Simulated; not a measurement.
Species: AlSi16H36 nanodot (central Si replaced) (charge 0, multiplicity 2).

Level of theory: PBE-D3(BJ)/def2-SVP run with an electronic-structure code. No frequencies were computed at this level.

Input:
```yaml
crystal:
  periodic: [false, false, false]
  atoms:
    - { symbol: Al, position_ang: [-0.005033, -0.051735, -0.003627] }
    - { symbol: Si, position_ang: [-1.418078, -1.461086, 1.51822] }
    - { symbol: Si, position_ang: [-1.044466, 1.60084, -1.60833] }
    - { symbol: Si, position_ang: [1.33804, -1.556465, -1.49403] }
    - { symbol: Si, position_ang: [1.127473, 1.549246, 1.592736] }
    - { symbol: Si, position_ang: [-3.325985, -1.87615, 0.209599] }
    - { symbol: Si, position_ang: [-1.932946, 0.408607, -3.43313] }
    - { symbol: Si, position_ang: [-2.142089, -0.471012, 3.533851] }
    - { symbol: Si, position_ang: [-2.783259, 2.196749, -0.139166] }
    - { symbol: Si, position_ang: [0.157022, -3.535855, -1.9828] }
    - { symbol: Si, position_ang: [-0.333299, -3.486436, 2.041174] }
    - { symbol: Si, position_ang: [-0.029502, 3.56405, -2.408003] }
    - { symbol: Si, position_ang: [0.23892, 3.592083, 2.343007] }
    - { symbol: Si, position_ang: [3.232146, -2.066577, -0.198973] }
    - { symbol: Si, position_ang: [2.086344, -0.625156, -3.528238] }
    - { symbol: Si, position_ang: [1.928022, 0.338002, 3.444515] }
    - { symbol: Si, position_ang: [2.906558, 2.004117, 0.119139] }
    - { symbol: H, position_ang: [-3.650138, -3.286152, -0.009158] }
    - { symbol: H, position_ang: [-3.116814, -1.272507, -1.118282] }
    - { symbol: H, position_ang: [-4.541486, -1.262054, 0.744129] }
    - { symbol: H, position_ang: [-1.460578, -0.984753, -3.402758] }
    - { symbol: H, position_ang: [-1.536752, 0.951256, -4.733374] }
    - { symbol: H, position_ang: [-3.396945, 0.360363, -3.445287] }
    - { symbol: H, position_ang: [-1.380185, 0.746068, 3.841692] }
    - { symbol: H, position_ang: [-3.553651, -0.079215, 3.495086] }
    - { symbol: H, position_ang: [-1.997116, -1.348247, 4.698494] }
    - { symbol: H, position_ang: [-2.933288, 3.629582, 0.114192] }
    - { symbol: H, position_ang: [-4.109465, 1.719964, -0.532444] }
    - { symbol: H, position_ang: [-2.489732, 1.562399, 1.167395] }
    - { symbol: H, position_ang: [0.050006, -3.793033, -3.420928] }
    - { symbol: H, position_ang: [-1.216616, -3.463528, -1.467881] }
    - { symbol: H, position_ang: [0.753353, -4.738596, -1.398671] }
    - { symbol: H, position_ang: [1.039804, -3.490459, 1.519937] }
    - { symbol: H, position_ang: [-0.989015, -4.672909, 1.488603] }
    - { symbol: H, position_ang: [-0.232372, -3.712739, 3.485044] }
    - { symbol: H, position_ang: [0.693149, 4.266244, -1.343578] }
    - { symbol: H, position_ang: [0.942675, 3.284514, -3.46541] }
    - { symbol: H, position_ang: [-0.972696, 4.534317, -2.977219] }
    - { symbol: H, position_ang: [1.227006, 4.475099, 2.975177] }
    - { symbol: H, position_ang: [-0.348188, 4.357808, 1.23973] }
    - { symbol: H, position_ang: [-0.818712, 3.398784, 3.335545] }
    - { symbol: H, position_ang: [3.060999, -1.474547, 1.139025] }
    - { symbol: H, position_ang: [4.471215, -1.502819, -0.734674] }
    - { symbol: H, position_ang: [3.491908, -3.493067, -0.001369] }
    - { symbol: H, position_ang: [3.515507, -0.301955, -3.51221] }
    - { symbol: H, position_ang: [1.882205, -1.505685, -4.681719] }
    - { symbol: H, position_ang: [1.380019, 0.623972, -3.840726] }
    - { symbol: H, position_ang: [1.544857, 0.921606, 4.730977] }
    - { symbol: H, position_ang: [3.386674, 0.207866, 3.479164] }
    - { symbol: H, position_ang: [1.379268, -1.027196, 3.427817] }
    - { symbol: H, position_ang: [3.263185, 3.41536, -0.026739] }
    - { symbol: H, position_ang: [4.152438, 1.310284, 0.447043] }
    - { symbol: H, position_ang: [2.509615, 1.520202, -1.222781] }
basis:
  gaussian: { orbitals: def2-svp }
hamiltonian:
  xc: pbe
  dispersion: d3bj
relax:
  max_steps: 150
  f_tol: 0.02
scf:
  lower_state_search: light
magnetization:
  spin_polarized: true
  initial_magnetization: 1
```

Output:

```
[...]
these checks for a lower state are left out or cut short: starts, cluster_reference, orbital_swaps, neighbouring_geometries, increment
5417 factors; their error is unknown
mean field -133112.44808639 eV, -4891.7922403170 hartree, gradient 1.4e-5 eV, S^2 0.752499; 0 other end points of the search recorded, 0 dependent functions left out
reference -133112.44817322 eV, -4891.7922435078 hartree; 137, 136 occupied and 349, 350 virtual orbitals, 5417 factors
relax step  29: F+E_penalty+E_count = -133115.25841434 eV  Δ(F+E_penalty+E_count) = -1.464e-3 eV  max|allowed force component| = 1.089e-1 eV/Å  Δτ_max = 0.0553 Å  (36 SCF iters, accepted)
these checks for a lower state are left out or cut short: starts, cluster_reference, orbital_swaps, neighbouring_geometries, increment
5417 factors; their error is unknown
mean field evaluation 256: about -133112.4518 eV, gradient 5.2e-4 eV
mean field -133112.45182210 eV, -4891.7923776016 hartree, gradient 1.3e-5 eV, S^2 0.752500; 0 other end points of the search recorded, 0 dependent functions left out
reference -133112.45190893 eV, -4891.7923807925 hartree; 137, 136 occupied and 349, 350 virtual orbitals, 5417 factors
relax step  30: F+E_penalty+E_count = -133115.26115814 eV  Δ(F+E_penalty+E_count) = -2.744e-3 eV  max|allowed force component| = 7.580e-2 eV/Å  Δτ_max = 0.0241 Å  (36 SCF iters, accepted)
these checks for a lower state are left out or cut short: starts, cluster_reference, orbital_swaps, neighbouring_geometries, increment
5417 factors; their error is unknown
mean field -133112.45508434 eV, -4891.7924974868 hartree, gradient 1.5e-5 eV, S^2 0.752502; 0 other end points of the search recorded, 0 dependent functions left out
reference -133112.45517112 eV, -4891.7925006761 hartree; 137, 136 occupied and 349, 350 virtual orbitals, 5417 factors
relax step  31: F+E_penalty+E_count = -133115.26369473 eV  Δ(F+E_penalty+E_count) = -2.537e-3 eV  max|allowed force component| = 1.480e-2 eV/Å  Δτ_max = 0.0481 Å  (36 SCF iters, accepted)
these checks for a lower state are left out or cut short: starts, cluster_reference, orbital_swaps, neighbouring_geometries, increment
5417 factors; their error is unknown
mean field -133112.46047985 eV, -4891.7926957681 hartree, gradient 1.5e-5 eV, S^2 0.752506; 0 other end points of the search recorded, 0 dependent functions left out
reference -133112.46056656 eV, -4891.7926989548 hartree; 137, 136 occupied and 349, 350 virtual orbitals, 5417 factors
relax step  32: F+E_penalty+E_count = -133115.26573446 eV  Δ(F+E_penalty+E_count) = -2.040e-3 eV  max|allowed force component| = 3.131e-2 eV/Å  Δτ_max = 0.0837 Å  (36 SCF iters, accepted)
these checks for a lower state are left out or cut short: starts, cluster_reference, orbital_swaps, neighbouring_geometries, increment
5417 factors; their error is unknown
mean field -133112.46528980 eV, -4891.7928725305 hartree, gradient 1.9e-5 eV, S^2 0.752513; 0 other end points of the search recorded, 0 dependent functions left out
reference -133112.46537641 eV, -4891.7928757135 hartree; 137, 136 occupied and 349, 350 virtual orbitals, 5417 factors
relax step  33: F+E_penalty+E_count = -133115.26605021 eV  Δ(F+E_penalty+E_count) = -3.158e-4 eV  max|allowed force component| = 9.457e-2 eV/Å  Δτ_max = 0.1090 Å  (36 SCF iters, accepted)
these checks for a lower state are left out or cut short: starts, cluster_reference, orbital_swaps, neighbouring_geometries, increment
5417 factors; their error is unknown
mean field -133112.46643213 eV, -4891.7929145105 hartree, gradient 1.9e-5 eV, S^2 0.752510; 0 other end points of the search recorded, 0 dependent functions left out
reference -133112.46651877 eV, -4891.7929176945 hartree; 137, 136 occupied and 349, 350 virtual orbitals, 5417 factors
relax step  34: F+E_penalty+E_count = -133115.26733367 eV  Δ(F+E_penalty+E_count) = -1.283e-3 eV  max|allowed force component| = 5.235e-2 eV/Å  Δτ_max = 0.0232 Å  (35 SCF iters, accepted)
these checks for a lower state are left out or cut short: starts, cluster_reference, orbital_swaps, neighbouring_geometries, increment
5417 factors; their error is unknown
mean field evaluation 288: about -133112.4664 eV, gradient 4.8e-1 eV
mean field -133112.46792682 eV, -4891.7929694392 hartree, gradient 2.3e-5 eV, S^2 0.752510; 0 other end points of the search recorded, 0 dependent functions left out
reference -133112.46801346 eV, -4891.7929726232 hartree; 137, 136 occupied and 349, 350 virtual orbitals, 5417 factors
relax step  35: F+E_penalty+E_count = -133115.26809033 eV  Δ(F+E_penalty+E_count) = -7.567e-4 eV  max|allowed force component| = 1.459e-2 eV/Å  Δτ_max = 0.0197 Å  (31 SCF iters, accepted)
these checks for a lower state are left out or cut short: starts, cluster_reference, orbital_swaps, neighbouring_geometries, increment
5417 factors; their error is unknown
mean field -133112.47293600 eV, -4891.7931535231 hartree, gradient 1.9e-5 eV, S^2 0.752510; 0 other end points of the search recorded, 0 dependent functions left out
reference -133112.47302262 eV, -4891.7931567066 hartree; 137, 136 occupied and 349, 350 virtual orbitals, 5417 factors
relax step  36: F+E_penalty+E_count = -133115.26881523 eV  Δ(F+E_penalty+E_count) = -7.249e-4 eV  max|allowed force component| = 2.771e-2 eV/Å  Δτ_max = 0.0754 Å  (34 SCF iters, accepted)
these checks for a lower state are left out or cut short: starts, cluster_reference, orbital_swaps, neighbouring_geometries, increment
5417 factors; their error is unknown
mean field -133112.47844233 eV, -4891.7933558770 hartree, gradient 1.9e-5 eV, S^2 0.752512; 0 other end points of the search recorded, 0 dependent functions left out
reference -133112.47852897 eV, -4891.7933590611 hartree; 137, 136 occupied and 349, 350 virtual orbitals, 5417 factors
relax step  37: F+E_penalty+E_count = -133115.26913550 eV  Δ(F+E_penalty+E_count) = -3.203e-4 eV  max|allowed force component| = 5.827e-2 eV/Å  Δτ_max = 0.0883 Å  (35 SCF iters, accepted)
these checks for a lower state are left out or cut short: starts, cluster_reference, orbital_swaps, neighbouring_geometries, increment
5417 factors; their error is unknown
mean field -133112.47676695 eV, -4891.7932943082 hartree, gradient 2.3e-5 eV, S^2 0.752514; 0 other end points of the search recorded, 0 dependent functions left out
reference -133112.47685356 eV, -4891.7932974910 hartree; 137, 136 occupied and 349, 350 virtual orbitals, 5417 factors
relax step  38: F+E_penalty+E_count = -133115.26971706 eV  Δ(F+E_penalty+E_count) = -5.816e-4 eV  max|allowed force component| = 3.607e-2 eV/Å  Δτ_max = 0.0164 Å  (31 SCF iters, accepted)
these checks for a lower state are left out or cut short: starts, cluster_reference, orbital_swaps, neighbouring_geometries, increment
5417 factors; their error is unknown
mean field -133112.47637107 eV, -4891.7932797597 hartree, gradient 1.4e-5 eV, S^2 0.752513; 0 other end points of the search recorded, 0 dependent functions left out
reference -133112.47645768 eV, -4891.7932829424 hartree; 137, 136 occupied and 349, 350 virtual orbitals, 5417 factors
relax step  39: F+E_penalty+E_count = -133115.27008020 eV  Δ(F+E_penalty+E_count) = -3.631e-4 eV  max|allowed force component| = 1.040e-2 eV/Å  Δτ_max = 0.0136 Å  (31 SCF iters, accepted)
these checks for a lower state are left out or cut short: starts, cluster_reference, orbital_swaps, neighbouring_geometries, increment
5417 factors; their error is unknown
mean field evaluation 320: about -133112.4756 eV, gradient 4.8e-1 eV
mean field -133112.47746147 eV, -4891.7933198311 hartree, gradient 2.4e-5 eV, S^2 0.752514; 0 other end points of the search recorded, 0 dependent functions left out
reference -133112.47754807 eV, -4891.7933230138 hartree; 137, 136 occupied and 349, 350 virtual orbitals, 5417 factors
relax step  40: F+E_penalty+E_count = -133115.27027785 eV  Δ(F+E_penalty+E_count) = -1.977e-4 eV  max|allowed force component| = 1.097e-2 eV/Å  Δτ_max = 0.0237 Å  (30 SCF iters, accepted)
5417 factors; their error is unknown
mean field evaluation 352: about -133110.4073 eV, gradient 2.5e0 eV
mean field -133112.47746147 eV, -4891.7933198311 hartree, gradient 2.4e-5 eV, S^2 0.752514; 5 other end points of the search recorded, 0 dependent functions left out
reference -133112.47754807 eV, -4891.7933230138 hartree; 137, 136 occupied and 349, 350 virtual orbitals, 5417 factors
Total energy: -133115.27036446 eV, -4891.8959571228 hartree
Atom 0 at     0.007719     0.021117    -0.272240 Å, force    -0.000047    -0.000962    -0.005724 eV/Å
Atom 1 at    -1.157294    -1.206874     1.602549 Å, force     0.000664     0.000292     0.002872 eV/Å
Atom 2 at    -1.391274     1.567054    -1.537540 Å, force    -0.001060     0.003129    -0.001529 eV/Å
Atom 3 at     1.469964    -1.544817    -1.434533 Å, force    -0.000375    -0.000213    -0.001498 eV/Å
Atom 4 at     1.100280     1.199716     1.664531 Å, force     0.001585    -0.000207     0.001881 eV/Å
Atom 5 at    -2.992046    -1.635653     0.164224 Å, force    -0.001642    -0.000271    -0.000797 eV/Å
Atom 6 at    -2.375661     0.469588    -3.380503 Å, force     0.000748    -0.000380    -0.000879 eV/Å
Atom 7 at    -2.039326    -0.258476     3.562425 Å, force    -0.001335    -0.000291     0.000675 eV/Å
Atom 8 at    -3.120292     2.596257    -0.303403 Å, force     0.002189    -0.000284     0.000417 eV/Å
Atom 9 at     0.277787    -3.468476    -2.078997 Å, force     0.001840     0.001196     0.003602 eV/Å
Atom 10 at    -0.147284    -3.264441     2.164419 Å, force     0.000380    -0.001957    -0.000841 eV/Å
Atom 11 at    -0.124809     3.306624    -2.493007 Å, force    -0.001617     0.005947    -0.000276 eV/Å
Atom 12 at    -0.049845     3.149453     2.292378 Å, force     0.001773    -0.001814    -0.000292 eV/Å
Atom 13 at     3.315046    -2.250945    -0.141057 Å, force    -0.000459     0.000241     0.001743 eV/Å
Atom 14 at     2.305404    -0.609167    -3.426084 Å, force     0.001197    -0.003131     0.001573 eV/Å
Atom 15 at     2.075071     0.105948     3.511052 Å, force     0.000053     0.001665    -0.000019 eV/Å
Atom 16 at     2.877223     1.867151     0.237903 Å, force     0.001630     0.002905    -0.005525 eV/Å
Atom 17 at    -3.839275    -2.756801     0.716692 Å, force     0.001715     0.002436    -0.000874 eV/Å
Atom 18 at    -2.493566    -2.035107    -1.199312 Å, force    -0.000685     0.000182     0.002334 eV/Å
Atom 19 at    -3.832297    -0.394218     0.033939 Å, force    -0.000147    -0.001459    -0.001184 eV/Å
Atom 20 at    -1.468414    -0.609265    -3.910155 Å, force    -0.001399     0.001809     0.000348 eV/Å
Atom 21 at    -2.645209     1.451461    -4.492939 Å, force    -0.000145    -0.001767     0.001807 eV/Å
Atom 22 at    -3.684112    -0.161859    -2.982609 Å, force     0.000298    -0.000242     0.000016 eV/Å
Atom 23 at    -0.938297     0.248881     4.456454 Å, force     0.000213     0.001018    -0.000219 eV/Å
Atom 24 at    -2.993062     0.861100     3.255987 Å, force    -0.000287    -0.000773    -0.000047 eV/Å
Atom 25 at    -2.777862    -1.348208     4.296745 Å, force     0.001254     0.000345     0.000411 eV/Å
Atom 26 at    -3.008231     4.097904    -0.373429 Å, force    -0.000327    -0.000721     0.000528 eV/Å
Atom 27 at    -4.468137     2.198224    -0.847937 Å, force     0.000013    -0.000070    -0.000087 eV/Å
Atom 28 at    -3.070223     2.195523     1.148255 Å, force     0.000059    -0.000412    -0.000320 eV/Å
Atom 29 at    -0.775559    -3.124791    -3.098724 Å, force    -0.001776     0.000169    -0.002204 eV/Å
Atom 30 at    -0.407048    -4.098402    -0.892451 Å, force    -0.000611    -0.000718    -0.000255 eV/Å
Atom 31 at     1.211128    -4.490027    -2.676408 Å, force     0.000506    -0.000713    -0.000316 eV/Å
Atom 32 at     1.199983    -3.433881     1.520028 Å, force    -0.002029    -0.000406     0.001139 eV/Å
Atom 33 at    -1.045704    -4.385313     1.710106 Å, force     0.001588     0.002458     0.000852 eV/Å
Atom 34 at     0.012544    -3.356891     3.658958 Å, force     0.000291    -0.001304    -0.002332 eV/Å
Atom 35 at     0.488471     4.180268    -1.428812 Å, force    -0.003144    -0.003701    -0.005692 eV/Å
Atom 36 at     0.980227     2.760883    -3.359830 Å, force    -0.002569     0.001061     0.002415 eV/Å
Atom 37 at    -1.021967     4.165059    -3.348940 Å, force     0.005157    -0.004749     0.004084 eV/Å
Atom 38 at     0.908632     4.041848     3.039417 Å, force     0.000271     0.000906    -0.000922 eV/Å
Atom 39 at    -0.533420     3.872644     1.065169 Å, force    -0.001116     0.000654    -0.002647 eV/Å
Atom 40 at    -1.218128     2.846276     3.187414 Å, force    -0.001013     0.000741     0.000955 eV/Å
Atom 41 at     3.244792    -1.711942     1.265429 Å, force    -0.000059    -0.000445    -0.000646 eV/Å
Atom 42 at     4.602548    -1.763132    -0.755175 Å, force     0.000280    -0.000345     0.000348 eV/Å
Atom 43 at     3.374902    -3.754684    -0.057570 Å, force    -0.000060    -0.000040    -0.000159 eV/Å
Atom 44 at     3.257907     0.515901    -3.117566 Å, force     0.000340     0.000187    -0.002632 eV/Å
Atom 45 at     3.044653    -1.648305    -4.231000 Å, force    -0.002492     0.004986     0.001588 eV/Å
Atom 46 at     1.178828    -0.068030    -4.266192 Å, force     0.002595     0.000202    -0.000199 eV/Å
Atom 47 at     1.746699     0.860036     4.772223 Å, force     0.000213     0.000221     0.001051 eV/Å
Atom 48 at     3.570220     0.073101     3.340450 Å, force    -0.000559     0.000016    -0.000319 eV/Å
Atom 49 at     1.572587    -1.305315     3.652708 Å, force    -0.000495    -0.000736     0.000138 eV/Å
Atom 50 at     3.568426     3.085654     0.802998 Å, force    -0.002797    -0.008637    -0.001805 eV/Å
Atom 51 at     3.870435     0.743951     0.117036 Å, force    -0.003589     0.004561    -0.001512 eV/Å
Atom 52 at     2.356870     2.202845    -1.133290 Å, force     0.004985    -0.000578     0.010975 eV/Å
Dipole moment:    -0.005404    -0.001136     0.429378 e Å
```

Cost: very roughly 3.0 core-hours.
